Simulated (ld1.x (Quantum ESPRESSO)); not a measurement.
## PBE TM dataset for Pt (Z = 78), scalar-relativistic all-electron reference.

Input for ld1.x (Quantum ESPRESSO) 7.5:

```
&input
   title='Pt', zed=78., rel=1, dft='PBE', iswitch=3,
   config='[Xe] 4f14 5d8 6s2 6p0',
   nld=3, rlderiv=1.90, eminld=-10.0, emaxld=5.0, deld=0.04
 /
 &inputp
   pseudotype=2, tm=.true., lloc=1,
   nlcc=.false.,
   file_pseudopw='Pt.UPF', file_wfcaegen='ae.wfc', file_wfcncgen='nc.wfc', file_beta='beta', file_chi='chi'
 /
3
5S  1  0   2.00   0.00  1.15  1.15  0.0
5D  3  2   8.00   0.00  1.75  1.75  0.0
5P  2  1   6.00   0.00  1.05  1.05  0.0
 &test
   configts(1)='5s2 5p6 5d8 6s2 6p0'
 /
```

Command:

```bash
ld1.x < Pt.in > Pt.out
```

Output (shortened: banner, matrices, multipoles, cross overlaps and the repeated all-electron block are left out):

```
Program LD1 v.7.5
     --------------------------- All-electron run ----------------------------

     Pt
     scalar relativistic calculation

     atomic number is 78.00
     dft =PBE   lsd =0 sic =0 latt =0  beta=0.20 tr2=1.0E-14
     Exchange-correlation= PBE
                           (   1   4   3   4   0   0   0)
     mesh =1277 r(mesh) =  98.81913 a.u. xmin = -7.00 dx = 0.01250
     1 Ry =  13.60569312 eV, c = 137.03599908

     n l     nl                  e(Ry)          e(Ha)          e(eV)
     1 0     1S 1( 2.00)     -5765.3830     -2882.6915    -78442.0323
     2 0     2S 1( 2.00)     -1012.9838      -506.4919    -13782.3466
     2 1     2P 1( 6.00)      -877.7905      -438.8952    -11942.9477
     3 0     3S 1( 2.00)      -238.1034      -119.0517     -3239.5614
     3 1     3P 1( 6.00)      -198.7411       -99.3706     -2704.0105
     4 0     4S 1( 2.00)       -51.3295       -25.6647      -698.3732
     4 1     4P 1( 6.00)       -38.4239       -19.2120      -522.7843
     3 2     3D 1(10.00)      -156.0997       -78.0498     -2123.8442
     5 0     5S 1( 2.00)        -7.6852        -3.8426      -104.5620
     5 1     5P 1( 6.00)        -4.3066        -2.1533       -58.5938
     4 2     4D 1(10.00)       -22.7616       -11.3808      -309.6879
     4 3     4F 1(14.00)        -5.3600        -2.6800       -72.9259
     5 2     5D 1( 8.00)        -0.5913        -0.2957        -8.0451
     6 0     6S 1( 2.00)        -0.4779        -0.2389        -6.5017
     6 1     6P 1( 0.00)        -0.0853        -0.0426        -1.1603

     final scf error:  9.7E-15 reached in  29 iterations

     Etot =  -36826.966904 Ry,  -18413.483452 Ha, -501056.410345 eV

     Ekin =   41083.690102 Ry,   20541.845051 Ha,  558972.079891 eV
     Encl =  -91512.263484 Ry,  -45756.131742 Ha,-1245087.773959 eV
     Eh   =   14309.663572 Ry,    7154.831786 Ha,  194692.891256 eV
     Exc  =    -708.057094 Ry,    -354.028547 Ha,   -9633.607533 eV

     normalization and overlap integrals

     s(1S/1S) =  1.000000  <r> =   0.0171  <r2> =    0.0004  r(max) =   0.0106
     s(2S/2S) =  1.000000  <r> =   0.0723  <r2> =    0.0062  r(max) =   0.0612
     s(2P/2P) =  1.000000  <r> =   0.0652  <r2> =    0.0052  r(max) =   0.0507
     s(3S/3S) =  1.000000  <r> =   0.1871  <r2> =    0.0400  r(max) =   0.1726
     s(3P/3P) =  1.000000  <r> =   0.1882  <r2> =    0.0411  r(max) =   0.1726
     s(4S/4S) =  1.000000  <r> =   0.4150  <r2> =    0.1944  r(max) =   0.3890
     s(4P/4P) =  1.000000  <r> =   0.4419  <r2> =    0.2220  r(max) =   0.4089
     s(3D/3D) =  1.000000  <r> =   0.1704  <r2> =    0.0340  r(max) =   0.1396
     s(5S/5S) =  1.000000  <r> =   0.9509  <r2> =    1.0147  r(max) =   0.8657
     s(5P/5P) =  1.000000  <r> =   1.1003  <r2> =    1.3703  r(max) =   0.9810
     s(4D/4D) =  1.000000  <r> =   0.4682  <r2> =    0.2534  r(max) =   0.4193
     s(4F/4F) =  1.000000  <r> =   0.5160  <r2> =    0.3244  r(max) =   0.3842
     s(5D/5D) =  1.000000  <r> =   1.6367  <r2> =    3.2202  r(max) =   1.2439
     s(6S/6S) =  1.000000  <r> =   2.8260  <r2> =    9.1797  r(max) =   2.3240
     s(6P/6P) =  1.000000  <r> =   4.6215  <r2> =   25.6111  r(max) =   3.4239

     ------------------------ End of All-electron run ------------------------

     --------------------- Generating NC pseudopotential ---------------------

      Generating local pot.: lloc=1, matching radius rcloc =   1.0500

      Wfc   5S  rcut= 1.154  Using Troullier-Martins method

      Wfc   5D  rcut= 1.765  Using Troullier-Martins method

     ------------------- End of pseudopotential generation -------------------

     Computing logarithmic derivative in   1.89091
     Computing logarithmic derivative in   1.89091
     Computing the partial wave expansion
     R is outside the sphere for l=    0 j= 0.00
       no projector for channel:   1
     R is outside the sphere for l=    2 j= 0.00

     ---------------------- Testing the pseudopotential ----------------------

     Pt
     scalar relativistic calculation

     atomic number is 78.00   valence charge is 18.00
     dft =PBE   lsd =0 sic =0 latt =0  beta=0.20 tr2=1.0E-14
     mesh =1277 r(mesh) =  98.81913 xmin = -7.00 dx = 0.01250

     n l     nl             e AE (Ry)        e PS (Ry)    De AE-PS (Ry)
     1 0     5S   1( 2.00)       -7.68517       -7.68524        0.00007
     2 1     5P   1( 6.00)       -4.30656       -4.30665        0.00009
     3 2     5D   1( 8.00)       -0.59130       -0.59131        0.00000
     2 0     6S   1( 2.00)       -0.47787       -0.50269        0.02482  !
     3 1     6P   1( 0.00)       -0.08528       -0.08644        0.00116

     eps = 7.6E-16  iter = 17

     Etot =  -36826.966904 Ry,  -18413.483452 Ha, -501056.410345 eV
     Etotps =  -240.308037 Ry,    -120.154018 Ha,   -3269.557402 eV

     Ekin =      75.079880 Ry,      37.539940 Ha,    1021.513805 eV
     Encl =    -492.350369 Ry,    -246.175185 Ha,   -6698.768031 eV
     Ehrt =     200.241678 Ry,     100.120839 Ha,    2724.426818 eV
     Ecxc =     -22.815515 Ry,     -11.407757 Ha,    -310.420894 eV
     Epseu=      -0.463710 Ry,      -0.231855 Ha,      -6.309099 eV

     ---------------------- End of pseudopotential test ----------------------
```

Generation and configuration tests took about 2 s on one core of a shared server CPU.

Transferability test of the new file with ld1.x, input:

```
&input
   title='Pt', zed=78., rel=1, dft='PBE', iswitch=2,
   config='[Xe] 4f14 5d8 6s2 6p0'
 /
 &test
   file_pseudo='Pt.UPF', nconf=8,
   configts(1)='5s2 5p6 5d8 6s2 6p0',
   configts(2)='5s2 5p6 5d9 6s1 6p0',
   configts(3)='5s2 5p6 5d9 6s0 6p0',
   configts(4)='5s2 5p6 5d8 6s0 6p0',
   configts(5)='5s2 5p6 5d7 6s0 6p0',
   configts(6)='5s1 5p6 5d9 6s1 6p0',
   configts(7)='5s2 5p6 5d9 6s0 6p1',
   configts(8)='5s2 5p6 5d10 6s0 6p0'
 /
```

```bash
ld1.x < Pt.test.in > Pt.test.out
```

Pseudopotential blocks of its output, shortened (energy terms left out):

```
     ---------------------- Testing the pseudopotential ----------------------

     n l     nl             e AE (Ry)        e PS (Ry)    De AE-PS (Ry)
     1 0     5S   1( 2.00)       -7.68517       -7.68524        0.00007
     2 1     5P   1( 6.00)       -4.30656       -4.30665        0.00009
     3 2     5D   1( 8.00)       -0.59130       -0.59131        0.00000
     2 0     6S   1( 2.00)       -0.47787       -0.50269        0.02482  !
     3 1     6P   1( 0.00)       -0.08528       -0.08644        0.00116

     eps = 7.2E-16  iter = 17

     Etot =  -36826.966904 Ry,  -18413.483452 Ha, -501056.410345 eV
     Etotps =  -240.308037 Ry,    -120.154018 Ha,   -3269.557402 eV

     ---------------------- End of pseudopotential test ----------------------

          ---------------------- Testing the pseudopotential ----------------------

     n l     nl             e AE (Ry)        e PS (Ry)    De AE-PS (Ry)
     1 0     5S   1( 2.00)       -7.48353       -7.49483        0.01131  !
     2 1     5P   1( 6.00)       -4.11726       -4.12751        0.01025  !
     3 2     5D   1( 9.00)       -0.45135       -0.45879        0.00744  !
     2 0     6S   1( 1.00)       -0.41593       -0.44172        0.02580  !
     3 1     6P   1( 0.00)       -0.06177       -0.06453        0.00276

     eps = 7.0E-15  iter = 16

     Etot =  -36827.040744 Ry,  -18413.520372 Ha, -501057.414987 eV
     Etotps =  -240.360170 Ry,    -120.180085 Ha,   -3270.266716 eV
     dEtot_ae =      -0.073840 Ry
     dEtot_ps =      -0.052134 Ry,   Delta E=      -0.021706 Ry

     ---------------------- End of pseudopotential test ----------------------

          ---------------------- Testing the pseudopotential ----------------------

     n l     nl             e AE (Ry)        e PS (Ry)    De AE-PS (Ry)
     1 0     5S   1( 2.00)       -8.08868       -8.11468        0.02600  !
     2 1     5P   1( 6.00)       -4.72626       -4.75029        0.02403  !
     3 2     5D   1( 9.00)       -1.05131       -1.06992        0.01861  !
     2 0     6S   1( 0.00)       -0.94666       -0.98464        0.03798  !
     3 1     6P   1( 0.00)       -0.48931       -0.49882        0.00952  !

     eps = 8.5E-15  iter = 10

     Etot =  -36826.365005 Ry,  -18413.182502 Ha, -501048.221089 eV
     Etotps =  -239.652318 Ry,    -119.826159 Ha,   -3260.635901 eV
     dEtot_ae =       0.601899 Ry
     dEtot_ps =       0.655718 Ry,   Delta E=      -0.053819 Ry

     ---------------------- End of pseudopotential test ----------------------

          ---------------------- Testing the pseudopotential ----------------------

     n l     nl             e AE (Ry)        e PS (Ry)    De AE-PS (Ry)
     1 0     5S   1( 2.00)       -9.02316       -9.05403        0.03087  !
     2 1     5P   1( 6.00)       -5.64791       -5.67657        0.02865  !
     3 2     5D   1( 8.00)       -1.90197       -1.92470        0.02272  !
     2 0     6S   1( 0.00)       -1.62679       -1.67675        0.04996  !
     3 1     6P   1( 0.00)       -1.05468       -1.06880        0.01413  !

     eps = 8.9E-15  iter =  9

     Etot =  -36824.897554 Ry,  -18412.448777 Ha, -501028.255408 eV
     Etotps =  -238.163939 Ry,    -119.081969 Ha,   -3240.385462 eV
     dEtot_ae =       2.069350 Ry
     dEtot_ps =       2.144098 Ry,   Delta E=      -0.074748 Ry

     ---------------------- End of pseudopotential test ----------------------

          ---------------------- Testing the pseudopotential ----------------------

     n l     nl             e AE (Ry)        e PS (Ry)    De AE-PS (Ry)
     1 0     5S   1( 2.00)      -10.07200      -10.10725        0.03526  !
     2 1     5P   1( 6.00)       -6.67718       -6.70985        0.03267  !
     3 2     5D   1( 7.00)       -2.84915       -2.87537        0.02622  !
     2 0     6S   1( 0.00)       -2.37844       -2.44185        0.06341  !
     3 1     6P   1( 0.00)       -1.70109       -1.71984        0.01875  !

     eps = 5.2E-15  iter =  9

     Etot =  -36822.529665 Ry,  -18411.264833 Ha, -500996.038641 eV
     Etotps =  -235.771073 Ry,    -117.885536 Ha,   -3207.828863 eV
     dEtot_ae =       4.437238 Ry
     dEtot_ps =       4.536964 Ry,   Delta E=      -0.099726 Ry

     ---------------------- End of pseudopotential test ----------------------

          ---------------------- Testing the pseudopotential ----------------------

     n l     nl             e AE (Ry)        e PS (Ry)    De AE-PS (Ry)
     1 0     5S   1( 1.00)       -8.50760       -8.52834        0.02074  !
     2 1     5P   1( 6.00)       -5.09411       -5.10973        0.01562  !
     3 2     5D   1( 9.00)       -1.29312       -1.30341        0.01028  !
     2 0     6S   1( 1.00)       -1.03932       -1.08025        0.04094  !
     3 1     6P   1( 0.00)       -0.53956       -0.54671        0.00715  !

     eps = 9.3E-15  iter = 25

     Etot =  -36819.066865 Ry,  -18409.533432 Ha, -500948.924835 eV
     Etotps =  -232.363964 Ry,    -116.181982 Ha,   -3161.472790 eV
     dEtot_ae =       7.900039 Ry
     dEtot_ps =       7.944072 Ry,   Delta E=      -0.044033 Ry

     ---------------------- End of pseudopotential test ----------------------

          ---------------------- Testing the pseudopotential ----------------------

     n l     nl             e AE (Ry)        e PS (Ry)    De AE-PS (Ry)
     1 0     5S   1( 2.00)       -7.63424       -7.65471        0.02047  !
     2 1     5P   1( 6.00)       -4.26994       -4.28853        0.01859  !
     3 2     5D   1( 9.00)       -0.59640       -0.60990        0.01350  !
     2 0     6S   1( 0.00)       -0.52392       -0.55509        0.03116  !
     3 1     6P   1( 1.00)       -0.13489       -0.13994        0.00505  !

     eps = 4.1E-15  iter = 14

     Etot =  -36826.669673 Ry,  -18413.334837 Ha, -501052.366315 eV
     Etotps =  -239.964453 Ry,    -119.982226 Ha,   -3264.882704 eV
     dEtot_ae =       0.297231 Ry
     dEtot_ps =       0.343584 Ry,   Delta E=      -0.046353 Ry

     ---------------------- End of pseudopotential test ----------------------

          ---------------------- Testing the pseudopotential ----------------------

     n l     nl             e AE (Ry)        e PS (Ry)    De AE-PS (Ry)
     1 0     5S   1( 2.00)       -7.30575       -7.32538        0.01962  !
     2 1     5P   1( 6.00)       -3.94931       -3.96712        0.01781  !
     3 2     5D   1(10.00)       -0.32789       -0.34095        0.01306  !
     2 0     6S   1( 0.00)       -0.35939       -0.38604        0.02665  !
     3 1     6P   1( 0.00)       -0.04081       -0.04505        0.00424

     eps = 3.7E-15  iter = 12

     Etot =  -36827.042042 Ry,  -18413.521021 Ha, -501057.432653 eV
     Etotps =  -240.345320 Ry,    -120.172660 Ha,   -3270.064662 eV
     dEtot_ae =      -0.075138 Ry
     dEtot_ps =      -0.037283 Ry,   Delta E=      -0.037855 Ry

     ---------------------- End of pseudopotential test ----------------------
```
